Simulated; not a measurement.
Reactions of `[NH2][GeH2][SiH2]O`.

Program: an electronic-structure code. Geometries: PBE0-D4/def2-TZVP. ΔE: electronic, gas phase. CBS: MP2 limit from def2 TZ/QZ plus the TZ coupled-cluster correction, frozen cores. This one scheme is used for every species. Functionals use def2-TZVPP. For Ga, Ge outer-core shells are correlated without core-valence functions, which leaves a few kJ/mol of doubt a bond. Scalar relativity is left out up to krypton. One conformer a species, not always the lowest. Close contacts that the SMILES don't draw, and that count in the energies: Ga···O 2.24 Å in `O[SiH2][CH2][GaH2]`.

```csv
reaction,r2SCAN-D4 (eV),CCSD(T)/CBS(def2) (eV)
`[NH2][GeH2][SiH2]O` + H–F → `O[SiH2][GeH2][F]` + NH₃,-0.61,-0.49
`[NH2][GeH2][SiH2]O` + `O[CH2][GaH2]` → `O[SiH2][CH2][GaH2]` + `[NH2][GeH2][OH]`,-1.89,-1.94
`[NH2][GeH2][SiH2]O` + `N=C=O` → `O=C=N[SiH2]O` + `[NH2][GeH3]`,-0.89,-0.96
`[NH2][GeH2][SiH2]O` + `[SiH3][SiH2]S` → `O[SiH2]S[SiH2][SiH3]` + `[NH2][GeH3]`,-0.63,-0.65
`[NH2][GeH2][SiH2]O` + `FCS` → `[NH2][GeH2][S]CF` + `O[SiH3]`,-0.45,-0.48
`[NH2][GeH2][SiH2]O` + HCl → `[NH2][GeH2][Cl]` + `O[SiH3]`,-0.77,-0.78
`[NH2][GeH2][SiH2]O` + NH₃ → `N[SiH2][GeH2][NH2]` + H₂O,0.53,0.48
`[NH2][GeH2][SiH2]O` + H–F → `[NH2][GeH2][SiH2]F` + H₂O,-0.33,-0.34
`[NH2][GeH2][SiH2]O` → `[NH2][GeH]` + `O[SiH3]`,1.09,0.96
`[NH2][GeH2][SiH2]O` → `[NH2][GeH3]` + `O[SiH]`,2.24,2.05
```

Largest T1 diagnostic: 0.018, for `N=C=O`.

Wall-clock times of runs on species here (2 to 13 atoms): PBE0-D4/def2-TZVPP single point (22 runs), 0.15 to 7.5 s each on 2 to 4 threads; PBE0-D4/def2-TZVP vibrational analysis (16 runs), 0.8 s to 2.4 min each on 2 to 4 threads, plus one NVIDIA H100 GPU for one of the runs. They ran on various AMD EPYC, Arm Neoverse and Intel Xeon processors (where recorded). Some hosts and some GPUs were shared, so the times are rough. The program was a development build.
